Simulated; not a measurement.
Reactions of CH$_{3}$NSTe, SMILES `N=C(S)[TeH]`.

Calculated with an electronic-structure code (gas phase, PBE0-D4/def2-TZVP geometries, no zero-point term in ΔE). CCSD(T)/CBS is the MP2 limit (def2-TZVPP, def2-QZVPP) plus CCSD(T) − MP2 in def2-TZVPP, frozen cores. This one scheme is used for every species. Functionals use def2-TZVPP. Elements past krypton have def2 core potentials. For Te outer-core shells are correlated without core-valence functions, which leaves a few kJ/mol of doubt a bond. One conformer a species, not always the lowest.

```tsv
reaction	B2PLYP (kJ/mol)	ωB97M-V (kJ/mol)	CCSD/CBS(def2) (kJ/mol)	CCSD(T)/CBS(def2) (kJ/mol)
`N=C(S)[TeH]` + `BSC` → `CSB[TeH]` + `N=CS`	-87	-88	-90	-88
`N=C(S)[TeH]` + `[CH3][AlH2]` → `[CH3][AlH][TeH]` + `N=CS`	-161	-163	-165	-161
`N=C(S)[TeH]` + H–F → `N=C(F)S` + H₂Te	13	5	26	32
`N=C(S)[TeH]` + `BNC` → `BNC[TeH]` + `N=CS`	3	2	1	3
`N=C(S)[TeH]` + `C=CCl` → `C=C(Cl)[TeH]` + `N=CS`	9	7	7	8
`N=C(S)[TeH]` + `C#CS` → `SC#C[TeH]` + `N=CS`	-18	-16	-14	-11
```

Largest T1 diagnostic: 0.014, for `N=C(F)S`.

Wall times of runs on species here: PBE0-D4/def2-TZVP vibrational analysis (13 runs), 1.2 s to 2.3 min each. They ran on 2 to 4 threads of various Arm Neoverse and Intel Xeon processors (where recorded). Some shared hosts; development build.
